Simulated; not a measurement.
Reaction (redistribution): `C[SiH2][O][GeH3]` + `CBC([SiH3])Cl` → `C[SiH2][O][GeH2][CH3]` + `BC([SiH3])Cl`

Calculated with an electronic-structure code (gas phase, PBE0-D4/def2-TZVP geometries, no zero-point term in ΔE). CBS: MP2 limit from def2 TZ/QZ plus the TZ coupled-cluster correction, frozen cores. DFT in def2-TZVPP. B3LYP here is the variant with VWN-RPA as its local correlation; programs differ in this. For Ge outer-core shells are correlated without core-valence functions, which leaves a few kJ/mol of doubt a bond. Scalar relativity is left out up to krypton. Each species was taken in one conformer, which may not be the lowest.

`C[SiH2][O][GeH3]`:

```xyz
12

C    -0.240   -0.900   -2.045
Si    0.623   -0.206   -0.554
O    -0.501    0.219    0.560
Ge   -0.415    0.925    2.184
H    -0.828   -1.781   -1.779
H     0.489   -1.192   -2.806
H    -0.913   -0.159   -2.484
H     1.439    0.985   -0.933
H     1.555   -1.218    0.025
H    -1.868    1.050    2.656
H     0.267    2.300    2.087
H     0.393   -0.021    3.089
```

`CBC([SiH3])Cl`:

Z-matrix (Å, degrees):
```
C
B 1 1.558
H 1 1.092 2 115.8
H 1 1.098 2 107.8 3 -121.2
H 1 1.096 2 110.9 3 124.7
C 2 1.545 1 120.9 3 1.5
H 2 1.198 1 119.9 3 -175.7
Cl 6 1.794 2 116.1 1 163.5
Si 6 1.904 2 107.9 1 -78.0
H 6 1.094 2 113.0 1 38.4
H 9 1.487 6 109.5 2 61.2
H 9 1.483 6 109.4 2 -58.7
H 9 1.482 6 108.4 2 -178.9
```

`C[SiH2][O][GeH2][CH3]`:

```xyz
15

C    -0.387   -0.826    1.994
Si   -0.533    0.967    1.500
O     0.198    1.266    0.068
Ge   -0.103    0.709   -1.596
C     1.119   -0.755   -1.956
H     0.660   -1.132    2.057
H    -0.848   -0.991    2.972
H    -0.892   -1.477    1.275
H    -1.981    1.327    1.426
H     0.119    1.831    2.519
H     0.157    1.928   -2.496
H    -1.579    0.266   -1.689
H     0.914   -1.589   -1.284
H     1.010   -1.100   -2.986
H     2.147   -0.423   -1.803
```

`BC([SiH3])Cl`:

```xyz
10

B    -0.351   -1.378   -0.578
C     0.693   -0.383   -0.071
Si   -0.292    1.143    0.533
Cl    1.880    0.230   -1.262
H    -0.574   -1.520   -1.741
H    -1.007   -1.956    0.241
H     1.240   -0.721    0.814
H     0.693    2.157    0.975
H    -1.168    0.752    1.668
H    -1.115    1.675   -0.579
```

```
             level  ΔE (kJ/mol)  difference from CCSD(T)/CBS
         r2SCAN-D4         18.9                          5.9
          B3LYP-D4         16.8                          3.8
            B2PLYP         15.6                          2.6
               PBE         19.8                          6.8
             B3LYP         18.3                          5.3
     HF/def2-TZVPP         15.8                          2.8
    MP2/def2-TZVPP         11.1                         -1.9
SCS-MP2/def2-TZVPP         11.2                         -1.8
SCS-MP2/def2-QZVPP         11.8                         -1.2
    CCSD/CBS(def2)         13.4                          0.4
       CCSD(T)/CBS         13.0                            0
```

Largest T1 diagnostic among the species: 0.011.

In def2-TZVPP, CCSD(T) changes the Hartree–Fock value by −3.2 kJ/mol (the triples alone add −0.3 kJ/mol) and MP2 changes it by −4.7 kJ/mol.

CCSD(T)/CBS has its own doubt, a few kJ/mol and more with outer-core shells, so smaller differences from it don't rank the levels.

Wall-clock times of runs on species here (10 to 15 atoms): PBE0-D4/def2-TZVPP single point (4 runs), 3.4 to 7.5 s each on 2 to 4 threads, plus one NVIDIA H100 GPU for one of the runs; B3LYP-D4/def2-TZVPP single point (4 runs), 5.5 to 13 s each on 2 to 4 threads, plus one NVIDIA H100 GPU for one of the runs; r2SCAN-D4/def2-TZVPP single point (4 runs), 5.5 to 11 s each on 2 to 4 threads, plus one NVIDIA H100 GPU for one of the runs; PBE0-D4/def2-TZVP relaxation (4 runs), 30 to 85 s each on 2 to 4 threads, plus one NVIDIA H100 GPU for one of the runs; CCSD(T)/def2-TZVPP single point (4 runs), 18 s to 4 min each on 2 to 4 threads, plus one NVIDIA H100 GPU for one of the runs; PBE0-D4/def2-TZVP vibrational analysis (2 runs), 2.5 to 4.4 min each on 2 to 4 threads. They ran on various AMD EPYC, Arm Neoverse and Intel Xeon processors. The hosts and some GPUs were shared with other jobs. The program was a development build.
